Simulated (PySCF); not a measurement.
C₂H₆ClGe (SMILES [CH3][Ge]([CH3])[Cl]), doublet, geometry from GFN2-xTB. Base run: M062X/3-21G run with PySCF.

The PySCF input:
```python
from pyscf import gto, scf, dft

mol = gto.Mole()
mol.atom = '''
    C    -1.462276   -1.385676   -0.241229
    Ge    0.023470   -0.181358    0.511144
    C     1.791753   -0.923851   -0.227615
    Cl   -0.227278    1.623771   -0.662841
    H    -2.441708   -0.973166   -0.024113
    H    -1.387759   -2.382265    0.179661
    H    -1.317974   -1.427427   -1.316897
    H     1.659925   -1.039164   -1.299545
    H     2.608376   -0.236180   -0.035796
    H     2.014982   -1.885293    0.221440
'''
mol.basis = '3-21g'
mol.charge = 0
mol.spin = 1
mol.verbose = 3
mol.build()

mf = dft.UKS(mol)
mf.xc = 'm062x'
mf.kernel()
```

Each row names what was changed in the base input (with any setting that the change needs).

```tsv
change	ΔE vs base (eV)	<S^2>	SCF cycles
base	0.00	0.752	10
charge = 2; multiplicity = 2; reference = restricted open-shell	___	0.750	14
charge = 2; multiplicity = 2	24.79	0.761	14
charge = -1; multiplicity = 1	-1.28	0.000	9
charge = 1; multiplicity = 3	10.24	2.010	11
charge = 0; multiplicity = 6	___	___	30
reference = restricted open-shell	0.01	0.750	9
charge = 0; multiplicity = 4	6.83	3.757	14
charge = 1; multiplicity = 3; reference = restricted open-shell	10.31	2.000	11
charge = 1; multiplicity = 1	8.57	0.000	10
```

### Question
Fill in the missing entries.

### Answer

- charge = 2; multiplicity = 2; reference = restricted open-shell, ΔE vs base (eV): 24.84
- charge = 0; multiplicity = 6, ΔE vs base (eV): 15.38
- charge = 0; multiplicity = 6, <S^2>: 8.761

Open shells are given as the SCF converged; they aren't shown to be the lowest states, and a large step between rows can be another state.

All states are at the same geometry, so the differences are vertical. Another spin state of an ion may lie lower. Anions depend strongly on diffuse functions, and one that lies above the neutral species isn't bound at this level. A row whose <S^2> is well above S(S+1) is a mixture of spin states.
